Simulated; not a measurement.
Eu II, 62 electrons, occupied as [Kr] 4d10 4f7 5s1 5p6 6s1 5f1 (not the ground configuration).

All-electron calculation, Dirac Kohn-Sham, HCTH/407, spin-unpolarised, spherical densities, finite nucleus; open shells fill j = l - 1/2 first; Fermi nuclear charge, rms radius 5.1115 fm. Program: a radial shooting solver on a logarithmic mesh with Libxc functionals.

Energy parts (eV):
| part | energy |
|---|---|
| total | -295400.77 |
| kinetic | 321101.16 |
| electron-nucleus | -723879.43 |
| Hartree | 114165.33 |
| exchange-correlation | -6787.82 |

Orbitals (lengths in bohr, moments of r in powers of bohr):
| orbital | occ. | eigenvalue (eV) | <r> | <r^4> | <r^2> | small-component weight |
|---|---|---|---|---|---|---|
| 1s1/2 | 2 | -48317.25 | 0.02233 | 1.227e-06 | 0.0006798 | 5.49e-02 |
| 2s1/2 | 2 | -7952.460 | 0.09460 | 0.0001954 | 0.01062 | 1.21e-02 |
| 2p1/2 | 2 | -7549.195 | 0.07906 | 0.0001211 | 0.007722 | 1.22e-02 |
| 2p3/2 | 4 | -6901.172 | 0.08578 | 0.0001576 | 0.008958 | 1.13e-02 |
| 3s1/2 | 2 | -1763.329 | 0.2491 | 0.007635 | 0.07103 | 3.82e-03 |
| 3p1/2 | 2 | -1588.622 | 0.2386 | 0.006957 | 0.06623 | 3.76e-03 |
| 3p3/2 | 4 | -1456.321 | 0.2515 | 0.008474 | 0.07336 | 3.52e-03 |
| 3d3/2 | 4 | -1153.360 | 0.2233 | 0.006168 | 0.05870 | 3.40e-03 |
| 3d5/2 | 6 | -1124.496 | 0.2273 | 0.006557 | 0.06069 | 3.34e-03 |
| 4s1/2 | 2 | -363.1532 | 0.5659 | 0.1905 | 0.3617 | 1.21e-03 |
| 4p1/2 | 2 | -295.5209 | 0.5788 | 0.2179 | 0.3814 | 1.13e-03 |
| 4p3/2 | 4 | -266.3323 | 0.6081 | 0.2653 | 0.4208 | 1.05e-03 |
| 4d3/2 | 4 | -154.7572 | 0.6472 | 0.3859 | 0.4863 | 8.84e-04 |
| 4d5/2 | 6 | -149.5080 | 0.6576 | 0.4114 | 0.5020 | 8.61e-04 |
| 4f5/2 | 6 | -19.3561 | 0.9030 | 3.107 | 1.067 | 4.91e-04 |
| 4f7/2 | 1 | -18.7059 | 0.9155 | 3.321 | 1.099 | 4.82e-04 |
| 5s1/2 | 1 | -60.2112 | 1.360 | 6.330 | 2.076 | 2.59e-04 |
| 5p1/2 | 2 | -41.5600 | 1.514 | 10.21 | 2.592 | 2.09e-04 |
| 5p3/2 | 4 | -37.4525 | 1.600 | 12.75 | 2.893 | 1.88e-04 |
| 5d3/2 | 0 | -13.4138 | 2.303 | 66.73 | 6.184 | 9.17e-05 |
| 5d5/2 | 0 | -13.0408 | 2.348 | 72.14 | 6.430 | 8.83e-05 |
| 5f5/2 | 1 | -2.5235 | 8.106 | 9092 | 75.38 | 6.63e-06 |
| 5f7/2 | 0 | -2.5202 | 8.124 | 9156 | 75.70 | 6.69e-06 |
| 6s1/2 | 1 | -12.3062 | 3.464 | 264.9 | 13.44 | 4.50e-05 |
| 6p1/2 | 0 | -8.5690 | 4.169 | 564.1 | 19.51 | 3.10e-05 |
| 6p3/2 | 0 | -8.0735 | 4.370 | 676.1 | 21.42 | 2.84e-05 |

The highest occupied level is 5f5/2 at -2.523 eV. The configuration is held as typed, so some empty levels lie below it. Summed over all electrons, <r^2> = 124.5 bohr^2, which gives a Langevin (diamagnetic) susceptibility term of -98.6 x 10^-6 cm^3/mol. The density falls to 0.001 e/bohr^3 at r = 4.61 bohr. The electron density at the nucleus is 5.782e+05 e/bohr^3.

Timing: the calculation behind this took 0.2 s of wall time on one thread (processor not recorded).
